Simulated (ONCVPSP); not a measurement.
How hard is this Ra (Z = 88) ONCV potential?

Ra (Z = 88), optimised norm-conserving Vanderbilt (ONCV), made with ONCVPSP 4.0.1 (PW91, fully relativistic). Core [Xe] 4f14 5d10, reference 6s2 6p6 7s1 (charge +1). Waves: 6s+7s: rc 3.10 bohr, ncon 4, nbas 9, qcut 3.8 1/bohr, 2 projectors; 6p: rc 3.30 bohr, ncon 3, nbas 7, qcut 4.6 1/bohr, 2 projectors, debl 2.1 Ha; d scattering state at 0.04 Ha: rc 3.00 bohr, ncon 4, nbas 8, qcut 2.9 1/bohr, 2 projectors, debl 3 Ha. Local part: polynomial inside 2.55 bohr (lpopt 4, dvloc0 -1 Ha). Core correction: none.

Open shells are filled in proportion to 2j + 1.

In the d channel the program set the typed energies aside and used 0.050, 3.050 Ha (j = l + 1/2; the other j can differ).

Problem. For each optimised wave give the share of its norm inside rc, the residual kinetic energy above qcut (Ha) and the cutoffs (Ha) for errors of 10, 1, 0.1 and 0.01 mHa per electron.

Solution.

```json
{"wave": "6s", "norm inside rc": "0.986", "residual KE": "1.9e-06", "10 mHa": "1.6", "1 mHa": "3.6", "0.1 mHa": "5.3", "0.01 mHa": "6.7"}
{"wave": "7s", "norm inside rc": "0.177", "residual KE": "1.0e-05", "10 mHa": "1.6", "1 mHa": "4.5", "0.1 mHa": "6.0", "0.01 mHa": "7.7"}
{"wave": "6p j=3/2", "norm inside rc": "0.927", "residual KE": "3.8e-08", "10 mHa": "2.4", "1 mHa": "3.5", "0.1 mHa": "6.4", "0.01 mHa": "8.0"}
{"wave": "p projector 2 j=3/2", "norm inside rc": "0.180", "residual KE": "9.2e-07", "10 mHa": "3.3", "1 mHa": "6.2", "0.1 mHa": "8.3", "0.01 mHa": "9.4"}
{"wave": "6p j=1/2", "norm inside rc": "0.968", "residual KE": "1.2e-08", "10 mHa": "3.4", "1 mHa": "4.5", "0.1 mHa": "5.5", "0.01 mHa": "6.4"}
{"wave": "p projector 2 j=1/2", "norm inside rc": "0.184", "residual KE": "6.7e-07", "10 mHa": "3.6", "1 mHa": "4.5", "0.1 mHa": "6.3", "0.01 mHa": "9.0"}
{"wave": "d projector 1 j=5/2", "norm inside rc": "0.169", "residual KE": "4.6e-05", "10 mHa": "2.2", "1 mHa": "3.2", "0.1 mHa": "4.0", "0.01 mHa": "6.7"}
{"wave": "d projector 2 j=5/2", "norm inside rc": "0.191", "residual KE": "2.3e-01", "10 mHa": "6.0", "1 mHa": "8.7", "0.1 mHa": "19.7", "0.01 mHa": "33.3"}
{"wave": "d projector 1 j=3/2", "norm inside rc": "0.450", "residual KE": "1.2e-04", "10 mHa": "2.4", "1 mHa": "3.4", "0.1 mHa": "4.2", "0.01 mHa": "7.2"}
{"wave": "d projector 2 j=3/2", "norm inside rc": "0.196", "residual KE": "2.7e-01", "10 mHa": "5.9", "1 mHa": "8.4", "0.1 mHa": "13.6", "0.01 mHa": "30.6"}
```

The occupied waves need 4.5 Ha and 6.4 Ha for 1 and 0.1 mHa.

Timing: the ONCVPSP run behind this needed 7.5 s of wall time on one thread (processor not recorded).
